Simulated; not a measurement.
Values are calculated unless marked as measured or tabulated.
Species: the promethium ion Pm4+. Configuration: [Kr] 4d10 4f3 5s1.5 5p6 5d0.5 (fractional occupations, a model configuration). Code: a radial shooting solver on a logarithmic mesh with Libxc functionals. Model: Dirac Kohn-Sham, BLYP, spin-unpolarised, spherical densities, finite nucleus; open shells fill j = l - 1/2 first; Fermi nuclear charge, rms radius 4.962 fm.

Radial electron density D(r) = 4 pi r^2 rho(r):

```
   r/bohr * D(r) (the largest magnitude, 106, reaches the edge; | marks zero)
 0.001455 |  *
 0.001681 |   *
 0.001941 |    *
 0.002241 |     *
 0.002589 |       *
  0.00299 |         *
 0.003425 |           *
 0.003956 |              *
 0.004568 |                *
 0.005276 |                    *
 0.006093 |                       *
 0.007037 |                           *
 0.008062 |                               *
  0.00931 |                                  *
  0.01075 |                                     *
  0.01242 |                                        *
  0.01434 |                                         *
  0.01656 |                                          *
  0.01913 |                                         *
  0.02191 |                                        *
  0.02531 |                                      *
  0.02923 |                                     *
  0.03376 |                                     *
  0.03898 |                                       *
  0.04502 |                                           *
  0.05158 |                                               *
  0.05957 |                                                    *
  0.06879 |                                                      *
  0.07945 |                                                     *
  0.09176 |                                                 *
    0.106 |                                            *
   0.1214 |                                         *
   0.1402 |                                        *
   0.1619 |                                           *
    0.187 |                                               *
    0.216 |                                              *
   0.2494 |                                        *
   0.2858 |                               *
     0.33 |                      *
   0.3811 |                  *
   0.4402 |                  *
   0.5083 |                     *
   0.5871 |                     *
    0.678 |                 *
   0.7768 |             *
   0.8971 |        *
    1.036 |      *
    1.196 |    *
    1.382 |    *
    1.596 |   *
    1.828 |  *
    2.111 |*
    2.438 |*
    2.816 *
    3.252 *
    3.756 *
    4.303 *
     4.97 *
    5.739 *
```

D(r) has 4 maxima, at r = 0.0162, 0.0716, 0.199, 0.551 bohr, and minima at 0.0314, 0.132, 0.400 bohr, inside which lie 2.02, 11.17, 29.12 electrons.

The calculation behind this took 0.23 s of wall time on one thread (processor not recorded).
